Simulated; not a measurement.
# Nudged elastic band run: ClH3Sn

Input:

```yaml
crystal:
  periodic: [false, false, false]
  atoms:
    - { symbol: Sn, position_ang: [0.328058, 0.0, 0.072379] }
    - { symbol: Cl, position_ang: [0.724509, 0.0, 2.417002] }
    - { symbol: H, position_ang: [1.877835, 0.0, -0.683173] }
    - { symbol: H, position_ang: [-0.568902, 1.432018, -0.268904] }
    - { symbol: H, position_ang: [-0.568902, -1.432018, -0.268904] }
basis:
  gaussian: { orbitals: def2-SVP }
hamiltonian:
  xc: pbe
neb:
  order_check: false
  images: 7
  f_tol: 0.05
  max_iterations: 60
  final_atoms:
    - { symbol: Sn, position_ang: [-0.17002468, 0.0, -0.92413721] }
    - { symbol: Cl, position_ang: [1.5230957, 0.0, 1.48094074] }
    - { symbol: H, position_ang: [2.66118688, 0.0, 0.85151192] }
    - { symbol: H, position_ang: [-1.11082995, 1.275026, -0.06995773] }
    - { symbol: H, position_ang: [-1.11082995, -1.275026, -0.06995773] }
  initial_path:
    images:
      - { positions_ang: [[0.328058, 0.0, 0.072379], [0.724509, 0.0, 2.417002], [1.877835, 0.0, -0.683173], [-0.568902, 1.432018, -0.268904], [-0.568902, -1.432018, -0.268904]] }
      - { positions_ang: [[0.24622013, 0.0, 0.05403522], [0.92087936, 0.0, 2.34482891], [1.88744098, 0.0, -0.43577163], [-0.63097123, 1.4289635, -0.34734625], [-0.63097123, -1.4289635, -0.34734625]] }
      - { positions_ang: [[0.16438225, 0.0, 0.03569144], [1.11724972, 0.0, 2.27265583], [1.89704696, 0.0, -0.18837025], [-0.69304047, 1.425909, -0.42578851], [-0.69304047, -1.425909, -0.42578851]] }
      - { positions_ang: [[0.08254438, 0.0, 0.01734766], [1.31362008, 0.0, 2.20048274], [1.90665293, 0.0, 0.05903112], [-0.7551097, 1.4228545, -0.50423076], [-0.7551097, -1.4228545, -0.50423076]] }
      - { positions_ang: [[0.00070651, 0.0, -0.00099611], [1.50999044, 0.0, 2.12830965], [1.91625891, 0.0, 0.3064325], [-0.81717893, 1.4198, -0.58267302], [-0.81717893, -1.4198, -0.58267302]] }
      - { positions_ang: [[-0.04197629, 0.0, -0.23178139], [1.51326676, 0.0, 1.96646743], [2.1024909, 0.0, 0.44270235], [-0.89059169, 1.3836065, -0.4544942], [-0.89059169, -1.3836065, -0.4544942]] }
      - { positions_ang: [[-0.08465909, 0.0, -0.46256666], [1.51654307, 0.0, 1.8046252], [2.28872289, 0.0, 0.57897221], [-0.96400444, 1.347413, -0.32631537], [-0.96400444, -1.347413, -0.32631537]] }
      - { positions_ang: [[-0.12734188, 0.0, -0.69335193], [1.51981939, 0.0, 1.64278297], [2.47495489, 0.0, 0.71524206], [-1.0374172, 1.3112195, -0.19813655], [-1.0374172, -1.3112195, -0.19813655]] }
      - { positions_ang: [[-0.17002468, 0.0, -0.92413721], [1.5230957, 0.0, 1.48094074], [2.66118688, 0.0, 0.85151192], [-1.11082995, 1.275026, -0.06995773], [-1.11082995, -1.275026, -0.06995773]] }
```

Command:

```bash
$ dft run input.yaml --threads 1 --pin off --max-ram 2048MiB --backend cpu --events-out ev --progress --plain --runs-dir out
```

Output, in part (warnings, iteration lines, the closing report on the highest movable image, with atoms numbered from 0):

```
NEB end point (image 0): max|allowed force component| = 7.191e-3 eV/Å (the criterion of neb.relax_end_points is 1.000e-2)
NEB end point (image 8): max|allowed force component| = 1.069e-2 eV/Å (the criterion of neb.relax_end_points is 1.000e-2)
NEB iter   1: max|band force component| = 3.926e0 eV/Å  barrier→ = 2.6724 eV  barrier← = 1.4195 eV  Δτ_max = 0.1930 Å  (265 SCF iters)
NEB iter   2: max|band force component| = 1.653e0 eV/Å  barrier→ = 1.9871 eV  barrier← = 0.7343 eV  Δτ_max = 0.1898 Å  (207 SCF iters)
NEB iter   3: max|band force component| = 8.092e-1 eV/Å  barrier→ = 1.7140 eV  barrier← = 0.4612 eV  Δτ_max = 0.2000 Å  (196 SCF iters)
NEB iter   4: max|band force component| = 1.547e0 eV/Å  barrier→ = 1.6833 eV  barrier← = 0.4304 eV  Δτ_max = 0.0973 Å  (194 SCF iters)
NEB iter   5: max|band force component| = 5.271e-1 eV/Å  barrier→ = 1.6539 eV  barrier← = 0.4010 eV  Δτ_max = 0.0710 Å  (182 SCF iters)
NEB iter   6: max|band force component| = 2.312e-1 eV/Å  barrier→ = 1.6673 eV  barrier← = 0.4144 eV  CI = image 4  Δτ_max = 0.1047 Å  (181 SCF iters)
NEB iter   7: max|band force component| = 9.540e-2 eV/Å  barrier→ = 1.6666 eV  barrier← = 0.4137 eV  CI = image 4  Δτ_max = 0.0075 Å  (168 SCF iters)
NEB iter   8: max|band force component| = 2.642e-2 eV/Å  barrier→ = 1.6662 eV  barrier← = 0.4134 eV  CI = image 4  Δτ_max = 0.0000 Å  (339 SCF iters)
Total energy: -18392.16410409 eV, -675.8995641687 hartree
Atom 0 at     0.251459     0.000000    -0.449431 Å, force    -0.006492     0.000000    -0.004711 eV/Å
Atom 1 at     1.313840     0.000000     2.027952 Å, force    -0.002876     0.000000     0.003189 eV/Å
Atom 2 at     1.866068    -0.000000     0.394727 Å, force     0.002750    -0.000000    -0.002204 eV/Å
Atom 3 at    -0.819385     1.381396    -0.352424 Å, force     0.003309    -0.008276     0.001863 eV/Å
Atom 4 at    -0.819385    -1.381396    -0.352424 Å, force     0.003309     0.008276     0.001863 eV/Å
Dipole moment:    -0.080740     0.000000    -0.459512 e Å
```

It converged. A vibrational analysis at the climbing image gives one clearly imaginary mode, 796i cm⁻¹: a first-order saddle point. The orbitals stay closed-shell, which can raise the energy where a bond breaks towards radicals; this wasn't checked here.

Final band (atoms are numbered from 1 in the order of the input):

```tsv
image	path coordinate (Å)	energy (eV)	Sn1–Cl2 (Å)	Sn1–H3 (Å)	Cl2–H3 (Å)
0	0.00	0.00	2.38	1.72	3.31
1	0.37	0.13	2.38	1.71	2.95
2	0.75	0.60	2.43	1.70	2.53
3	1.12	1.31	2.54	1.71	2.12
4	1.50	1.67	2.70	1.82	1.72
5	1.85	1.45	2.86	2.10	1.40
6	2.21	1.35	2.99	2.52	1.32
7	2.57	1.29	2.96	2.93	1.30
8	2.92	1.25	2.94	3.34	1.30
```

Time of the run: 47 s on 1 thread of Intel(R) Xeon(R) Platinum 8488C (Sapphire Rapids), on a shared host, peak memory 0.12 GiB.
